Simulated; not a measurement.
The numbers below are computed, except where a source is named.
All-electron atom: the radium ion Ra51+ in [Kr] 4d1 (the NIST ground configuration). Code: a radial shooting solver on a logarithmic mesh with Libxc functionals. Model: non-relativistic Kohn-Sham, LB94 model potential, spin-polarised, spherical densities, point nucleus; open shells are filled with parallel spins first (spin-orbit coupling, left out, can overturn this in heavy ions); relativity is left out, which matters for an element this heavy.

Unscreened Slater integrals over Kohn-Sham orbitals (eV). They are taken over the spin-up orbitals. Empty in this configuration: 5s.

F0(4d,4d): 74.801
F2(4d,4d): 38.096
F4(4d,4d): 26.014
F0(4d,4p): 72.961
F2(4d,4p): 37.182
G1(4d,4p): 44.636
G3(4d,4p): 29.027
F0(4d,4s): 72.330
G2(4d,4s): 33.829
F0(4d,3d): 95.311
F2(4d,3d): 29.130
F4(4d,3d): 14.799
G0(4d,3d): 9.0246
G2(4d,3d): 11.736
G4(4d,3d): 9.3451
F0(4d,5s): 50.871
G2(4d,5s): 5.2530
F0(4p,4p): 71.545
F2(4p,4p): 37.293
F0(4p,4s): 70.969
G1(4p,4s): 47.576
F0(4p,3d): 90.897
F2(4p,3d): 25.969
G1(4p,3d): 8.3387
G3(4p,3d): 8.4386
F0(4p,5s): 50.367
G1(4p,5s): 5.2877
F0(4s,4s): 70.463
F0(4s,3d): 89.258
G2(4s,3d): 7.8325
F0(4s,5s): 50.173
G0(4s,5s): 3.9080
F0(3d,3d): 169.37
F2(3d,3d): 87.398
F4(3d,3d): 56.489
F0(3d,5s): 57.692
G2(3d,5s): 2.9340
F0(5s,5s): 42.439

Derived for the open shells (J is the average intra-shell exchange parameter used in DFT+U). 4d: Racah B = F2/49 - 5 F4/441 = 0.4825 eV, C = 35 F4/441 = 2.065 eV, C/B = 4.28, F4/F2 = 0.683, J = (F2 + F4)/14 = 4.579 eV.

The calculation behind this took 0.25 s on one thread (processor not recorded).
